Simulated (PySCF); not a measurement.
## Structure from 2D NMR

Compound of formula C₈H₉NSi. Correlations simulated from computed shifts and the bond graph:

HSQC (one-bond C–H):
```
  δH     δC
6.04  110.6
5.85  120.0
5.46  120.0
3.58  105.2
2.16   20.9
```

COSY cross peaks (H two or three bonds apart, from the bond graph; peaks can be absent where the dihedral angle is near 90°):
```
  δH    δH
5.85  5.46
4.07  2.16
```

HMBC (two and three bonds, from the bond graph):
```
  δH                         δC
6.04  150.7, 149.6, 122.6, 85.2
5.85         150.7, 149.6, 20.9
5.46         150.7, 149.6, 20.9
4.07                150.7, 20.9
3.58                149.6, 85.2
2.16        150.7, 149.6, 120.0
```

Carbons without hydrogens: δ 150.7, 149.6, 122.6, 85.2.

One computed conformer, rapidly exchanging positions averaged, non-relativistic Hamiltonian, no solvent model. Geometry: GFN2-xTB; shieldings: GIAO PBE0/pcSseg-1; PySCF.

Scale: TMS for $^{1}$H, $^{13}$C (reference shieldings calculated alike).

Exchangeable hydrogens are left out of these lists.

Assemble the structure.

Answers

`C#C/C(=C\C#N)C(=C)C[SiH3]`.

Structure with atom numbers: `[CH:1]#[C:2]/[C:3](=[CH:4]\[C:5]#[N:6])[C:7](=[CH2:8])[CH2:9][SiH3:10]`; H(Xn) means a hydrogen on atom n. Ha(C8) is cis to C3; Hb(C8) is trans to C3.

δC 150.7 is C7, a fully substituted alkene carbon. δC 149.6 is C3, a fully substituted alkene carbon. δC 122.6 is C5, a nitrile carbon. δC 120.0 is C8, a terminal =CH2 carbon (δH 5.46, 5.85). δC 110.6 is C4, an alkene CH (δH 6.04). δC 105.2 is C1, a terminal alkyne carbon (δH 3.58). δC 85.2 is C2, an alkyne carbon. δC 20.9 is C9, an allylic sp3 CH2 bonded to Si (δH 2.16). HMBC from δH 6.04 reaches the proton-free carbons C7, C3, C5, C2. HMBC from δH 5.85 reaches the proton-free carbons C7, C3. HMBC from δH 5.46 reaches the proton-free carbons C7, C3. HMBC from δH 4.07 reaches the proton-free carbon C7. COSY links 5.85–5.46, 4.07–2.16.

The data come from this structure; uniqueness wasn't tested.

Shifts are as computed. Against solution values, carbons near 30 ppm lie about +3 ppm off and those near 130 ppm about +5 ppm. Of 1309 compounds with measured shifts, 239 miss one by over three times the rms of a fit or turn the order of signals round; such compounds aren't used in these exercises.

Cost: the PBE0/pcSseg-1 NMR shielding run behind this (19 atoms in its input) took 1.9 min of wall time on one thread of Arm Neoverse N1, with a peak memory of 1 GiB. The host was shared, so the time is rough.
